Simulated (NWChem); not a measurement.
```json
[
 {"": "A", "SMILES": "C[S][Cd][OH]", "formula": "CH4CdOS", "geometry optimised at": "PBE0/def2-SVP"},
 {"": "B", "SMILES": "[SeH][Cd][SeH]", "formula": "CdH2Se2", "geometry optimised at": "PBE0/def2-SVP"},
 {"": "C", "SMILES": "[Si](OC)(F)(F)O", "formula": "CH4F2O2Si", "geometry optimised at": "PBE-D3(BJ)/def2-SVP"},
 {"": "D", "SMILES": "[I][Cd][SH]", "formula": "CdHSI", "geometry optimised at": "PBE0/def2-SVP"}
]
```

Question: Rank by dipole moment, lowest first, as NWChem gives it at PBE/def2-SVP; def2 core potentials past Kr. Flexible species stand in one conformer each, which need not be the lowest.

Answer: B (0.77 D), D (1.06 D), A (1.89 D), C (2.31 D)
